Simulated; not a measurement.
A set of 12 reactions (ligand exchange), with CCSD(T)/CBS values in kJ/mol:

| reaction | ΔE |
| --- | --- |
| `B[CH2][AlH][OH]` + `C[SiH](F)P` → `BP[SiH](C)F` + `[CH3][AlH][OH]` | -5.4 |
| `C[O][Al]([Cl])[Cl]` + CH₃NH₂ → `C[NH][Al]([Cl])[Cl]` + CH₃OH | 36.0 |
| `N[SiH](F)[SiH2]O` + H₂Se → `N[SiH](F)[SeH]` + `O[SiH3]` | -81.7 |
| `[SiH3]C=C([SiH3])[SiH3]` + `OB(O)[TeH]` → `OB(O)[Te][SiH3]` + `C=C([SiH3])[SiH3]` | -80.3 |
| `CC(C)(C)[NH][Sn]([Cl])([Cl])[Cl]` + `CC(C)N` → `CC(C)[NH][Sn]([Cl])([Cl])[Cl]` + `CC(C)(C)N` | 2.8 |
| `F[Si](F)(Cl)[GeH3]` + `[SH][GeH2][Cl]` → `F[Si](F)(Cl)[S][GeH2][Cl]` + GeH₄ | -52.1 |
| `N[SiH](F)[SiH2]F` + `N[SiH](O)S` → `N[Si@H](F)S[Si@@H](N)O` + `F[SiH3]` | -102.2 |
| `S[CH2][ZnH]` + `BS` → `B[S][ZnH]` + CH₃SH | -113.7 |
| `C[O][AlH][F]` + PH₃ → `[F][AlH][PH2]` + CH₃OH | 91.3 |
| `C#CBP` + `N[SiH2]F` → `F[SiH2]NP` + `BC#C` | 53.8 |
| `[SiH3][O][Al]([SH])[Cl]` + `OC(F)(F)F` → `FC(F)(F)O[SiH3]` + `[OH][Al]([SH])[Cl]` | 23.2 |
| `C[SiH](O)[SnH3]` + `C[Si](O)(O)O` → `C[SiH](O)O[Si](C)(O)O` + `[SnH4]` | -113.2 |

Gas-phase electronic energies from the program, PBE0-D4/def2-TZVP geometries. CCSD(T)/CBS adds triple-zeta CCSD(T) − MP2 to the extrapolated MP2 energy (def2 sets, frozen cores). This one scheme is used for every species. DFT in def2-TZVPP. B3LYP here is the variant with VWN-RPA as its local correlation; programs differ in this. Elements past krypton have def2 core potentials. For Ge, Se, Sn, Te outer-core shells are correlated without core-valence functions, which leaves a few kJ/mol of doubt a bond. Scalar relativity is left out up to krypton. Each species was taken in one conformer, which may not be the lowest.

Give the mean, mean absolute and largest difference (level minus CCSD(T)/CBS, kJ/mol) for: PBE-D4, B3LYP-D4, ωB97X-V, ωB97M-V, B2PLYP, PBE, r2SCAN, HF/def2-TZVPP, MP2/def2-TZVPP, CCSD/def2-TZVPP, HF/def2-QZVPP, MP2/def2-QZVPP, SCS-MP2/def2-QZVPP, HF/CBS(def2). (Estimate.)

The calculation gave: 
```
             level  mean  mean absolute  largest
            PBE-D4   4.1            7.9     17.2
          B3LYP-D4   1.7            3.2      8.1
           ωB97X-V   0.8            2.9      6.9
           ωB97M-V  -0.3            2.9     -7.6
            B2PLYP   1.5            2.9      8.5
               PBE   5.5            9.5     20.8
            r2SCAN   1.2            2.2     10.7
     HF/def2-TZVPP  -2.2           10.7    -28.7
    MP2/def2-TZVPP  -2.0            3.9    -11.7
   CCSD/def2-TZVPP   1.1            3.7    -10.6
     HF/def2-QZVPP  -2.3           11.2    -30.6
    MP2/def2-QZVPP  -2.5            3.6    -11.7
SCS-MP2/def2-QZVPP  -1.4            3.7      9.1
      HF/CBS(def2)  -2.3           11.3    -30.8
```

The largest T1 diagnostic in the set is 0.017, for `C#CBP` (customary mark 0.02).

CCSD(T)/CBS is a level of theory with its own doubt, and the functionals carry their triple-zeta basis error, so these figures describe this set and don't rank the functionals.

Wall-clock times of runs on species here (3 to 19 atoms): PBE-D4/def2-TZVPP single point (47 runs), 0.4 to 12 s each on 2 to 6 threads, plus one NVIDIA H100 GPU for 6 of the runs; B97M-V/def2-TZVPP single point (41 runs), 0.9 to 16 s each on 2 to 6 threads, plus one NVIDIA H100 GPU for 3 of the runs; MP2/def2-QZVPP single point (37 runs), 4.2 s to 19 min each on 2 to 6 threads, plus one NVIDIA H100 GPU for 6 of the runs; PBE0-D4/def2-TZVP vibrational analysis (38 runs), 4.5 s to 5.1 min each on 2 to 4 threads, plus one NVIDIA H100 GPU for one of the runs. They ran on various AMD EPYC, Arm Neoverse and Intel Xeon processors (where recorded). Some hosts and some GPUs were shared, so the times are rough. The program was a development build.
